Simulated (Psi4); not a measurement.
CH$_{2}$F, charge +1, singlet, geometry from GFN2-xTB (a state made from the parent by changing its charge). Base run: PBE/def2-TZVP (Psi4).

Input for Psi4:
```
memory 2 GB

molecule {
1 1
C    -0.58595132    0.05091825   -0.00330307
F     0.63592722   -0.05526108    0.00358479
H    -1.18862385   -0.87973611   -0.00226358
H    -1.01901322    1.07157633   -0.01018111
}

set {
  basis def2-tzvp
}

energy('pbe')
print_variables()
```

Variants of this job, named by their change:

```tsv
change	E (Eh)	core-seconds (rough)
base	-138.65054	6
functional = wb97m-v	-138.75476	40
functional = hse06	-138.66627	9
functional = pbe0-dh	[?]	7
functional = b2plyp	-138.72099	6
functional = hf (with energy('scf'))	-138.15667	4
functional = pbe0	-138.65352	7
functional = m06-l	-138.77751	10
functional = r2scan	[?]	10
functional = cam-b3lyp	-138.75233	8
functional = dsd-pbep86	[?]	6
functional = bhhlyp	-138.74044	6
functional = wb97x	[?]	8
```

Problem. Complete the blanks.

Solution. 
- functional = pbe0-dh, E (Eh): -138.65680
- functional = r2scan, E (Eh): -138.73025
- functional = dsd-pbep86, E (Eh): -138.61455
- functional = wb97x, E (Eh): -138.76737

Absolute energies of different levels of theory aren't comparable as measures of quality.
